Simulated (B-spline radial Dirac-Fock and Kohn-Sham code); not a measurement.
## Compton profile of Am⁷⁹⁺

System: Am⁷⁹⁺ in the configuration [Ne] 3s2 3p4.

The run's input, task.json:

```json
{"items": [{
  "Z": 95,
  "q": 79,
  "cfg": [[1, 0, 2], [2, 0, 2], [2, 1, 6], [3, 0, 2], [3, 1, 4]],
  "A": 243,
  "rrms": 5.9048,
  "do": ["scatter"],
  "s": [0.0, 0.09, 0.11, 0.13, 0.16, 0.19, 0.23, 0.28, 0.34, 0.42, 0.51, 0.62, 0.75, 0.91, 1.11, 1.35, 1.64, 1.99, 2.41, 2.93, 3.56, 4.32, 5.25],
  "pz": [0, 0.1, 0.15, 0.21, 0.31, 0.46, 0.67, 0.97, 1.4, 2.1, 3.0, 4.4, 6.5, 9.5, 14.0, 20.0, 30.0, 43.0, 63.0, 92.0, 140.0],
  "hv_scatter": [1000, 2000, 10000, 17479.3, 20000, 30000, 50000, 100000]
}]}
```

Run with: `python xray_run.py task.json out`

Level of theory: the impulse approximation on Dirac-Fock orbitals of the configuration average with a finite nucleus; a B-spline atomic structure program. pz is in atomic units of momentum; subshell profiles are per electron, for a selection of subshells; open shells are spread over both j values by their weights.

```csv
pz,J total,J 2p1/2,J 3s1/2,J 3p1/2,J 3p3/2
4.4,0.3469,0.0120,0.0395,0.0293,0.0321
6.5,0.3179,0.0120,0.0296,0.0282,0.0304
9.5,0.2668,0.0119,0.0166,0.0245,0.0251
14,0.1926,0.0116,0.00643,0.0158,0.0141
20,0.1283,0.0106,0.00453,0.00595,0.00435
30,0.07726,0.00796,0.00301,0.00140,0.00178
43,0.04077,0.00453,0.000610,0.00122,0.00136
63,0.01661,0.00163,0.000150,0.000574,0.000401
92,0.006194,0.000400,0.000120,0.000143,6.18e-05
140,0.001837,6.54e-05,4.40e-05,2.23e-05,5.27e-06
```

Q: What is the peak value J(0), and which subshell contributes most to it?

A: J(0) = 0.3738. The 3s1/2 subshell gives the largest part, 27 %.

Mean momentum ⟨p⟩ by subshell (a.u.): 1s1/2 119, 2s1/2 42.6, 2p1/2 54.9, 2p3/2 43.5, 3s1/2 22.8, 3p1/2 26.9, 3p3/2 23.5.

Values without a named source are computed, but for edge energies of neutral atoms, which are taken from tables.
